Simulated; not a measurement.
`F[C@H]1C[C@@H]1[AlH2]` + `[SiH3][SeH]` → `[AlH2][Se][SiH3]` + `FC1CC1` at 400 K and 1 bar (ligand exchange at the Al–C bond).

Gas-phase electronic energies from the program, PBE0-D4/def2-TZVP geometries. CBS: MP2 limit from def2 TZ/QZ plus the TZ coupled-cluster correction, frozen cores. For Se outer-core shells are correlated without core-valence functions, which leaves a few kJ/mol of doubt a bond. Scalar relativity is left out up to krypton.

| species | CCSD(T)/CBS energy (Eh) | H − E (kJ/mol) | S (J/(mol·K)) |
| --- | --- | --- | --- |
| `F[C@H]1C[C@@H]1[AlH2]` | -459.51455 | 232.3 | 365.5 |
| `[SiH3][SeH]` | -2692.20088 | 107.1 | 307.6 |
| `[AlH2][Se][SiH3]` | -2934.85173 | 135.4 | 375.6 |
| `FC1CC1` | -216.91305 | 214.2 | 293.5 |

H − E and S are ideal-gas, rigid-rotor, harmonic terms from PBE0-D4/def2-TZVP, for one conformer and one mirror image of each species. 1 Eh = 2625.50 kJ/mol, R = 8.31446 J/(mol·K).

Q: By hand: ΔE, ΔH, ΔS and ΔG.

A: ΔE = (-2934.85173) + (-216.91305) − (-459.51455) − (-2692.20088) = -0.04935 Eh = -129.6 kJ/mol. Δ(H − E) = 135.4 + 214.2 − 232.3 − 107.1 = 10.2, so ΔH = -119.4 kJ/mol. ΔS = 375.6 + 293.5 − 365.5 − 307.6 = -4.0 J/(mol·K). ΔG = -119.4 − 400 × (-4.0)/1000 = -117.8 kJ/mol.

Q: By hand: the equilibrium constant, and the temperature at which ΔG would vanish if ΔH and ΔS stayed fixed.

A: log₁₀ K = −ΔG/(RT ln 10) = 15.4. ΔG = 0 at ΔH/ΔS = 29850 K, far beyond where these terms or the molecules hold.

The number of gas molecules stays the same, so ΔS is small and ΔH decides. A doubt of 5 kJ/mol in ΔE shifts log₁₀ K by 0.7 here. Other conformers and mirror images would add mixing entropy, several J/(mol·K) or more a flexible species. These are equilibria of isolated gas molecules and say nothing of rates. Largest T1 diagnostic: 0.010 (customary marks: 0.02 for closed shells, 0.045 for open ones).

Wall-clock times of runs on species here (6 to 11 atoms): PBE0-D4/def2-TZVP relaxation (4 runs), 6.5 to 77 s each; PBE0-D4/def2-TZVP vibrational analysis (4 runs), 33 s to 2.5 min each. They ran on 2 to 4 threads of Arm Neoverse V1 or Arm Neoverse V2 (where recorded). Some hosts were shared with other jobs. The program was a development build.
